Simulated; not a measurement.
Reactions of `[CH3][Ge]([CH3])([CH3])[CH3]`.

Calculated with an electronic-structure code (gas phase, PBE0-D4/def2-TZVP geometries, no zero-point term in ΔE). CCSD(T)/CBS adds triple-zeta CCSD(T) − MP2 to the extrapolated MP2 energy (def2 sets, frozen cores). This one scheme is used for every species, atoms too. DFT in def2-TZVPP. Open shells (•) are unrestricted, without spin–orbit coupling. Spin–orbit coupling would lower the free atoms: a little for C; clearly for Ge. def2 core potentials past Kr. For Br, Ge, In outer-core shells are correlated without core-valence functions, so the limit isn't a true one: a few kJ/mol of doubt a bond, and 10 to 20 or more in all where bonds break to atoms. Scalar relativity is left out up to krypton. One conformer a species, not always the lowest.

| reaction | PBE0-D4 (kJ/mol) | PBE-D4 (kJ/mol) | CCSD(T)/CBS(def2) (kJ/mol) |
| --- | --- | --- | --- |
| `[CH3][Ge]([CH3])([CH3])[CH3]` → 4 C• + Ge• + 12 H• | 6304 | 6348 | 6303 |
| `[CH3][Ge]([CH3])([CH3])[CH3]` + `[OH][In]([Br])[Br]` → `[CH3][Ge]([CH3])([CH3])[Br]` + `[CH3][In]([OH])[Br]` | 10 | 7 | 11 |
| `[CH3][Ge]([CH3])([CH3])[CH3]` + `CNN` → `CNNC` + `[CH3][GeH]([CH3])[CH3]` | 56 | 54 | 60 |
| `[CH3][Ge]([CH3])([CH3])[CH3]` + `S[SiH2]S` → `CS[SiH2]S` + `[CH3][GeH]([CH3])[CH3]` | 34 | 32 | 39 |
| `[CH3][Ge]([CH3])([CH3])[CH3]` + HCl → `[CH3][Ge]([CH3])([CH3])[Cl]` + CH₄ | -117 | -115 | -113 |
| `[CH3][Ge]([CH3])([CH3])[CH3]` + `C#N` → `[CH3][Ge]([CH3])([CH3])[C]#N` + CH₄ | -63 | -62 | -61 |
| `[CH3][Ge]([CH3])([CH3])[CH3]` + HBr → `[CH3][Ge]([CH3])([CH3])[Br]` + CH₄ | -126 | -123 | -123 |
| `[CH3][Ge]([CH3])([CH3])[CH3]` + `[SiH3]B[SiH3]` → `[CH3][GeH]([CH3])[CH3]` + `C[SiH2]B[SiH3]` | -10 | -10 | -7 |

Largest T1 diagnostic: 0.014, for `C#N`.

Wall-clock times of runs on species here (2 to 17 atoms): PBE-D4/def2-TZVPP single point (17 runs), 0.25 to 8.6 s each on 2 to 4 threads, plus one NVIDIA H100 GPU for 3 of the runs; PBE0-D4/def2-TZVP vibrational analysis (15 runs), 1.5 s to 6 min each on 2 to 4 threads, plus one NVIDIA H100 GPU for 4 of the runs. They ran on various AMD EPYC, Arm Neoverse and Intel Xeon processors (where recorded). Some hosts and some GPUs were shared, and the program was a development build.
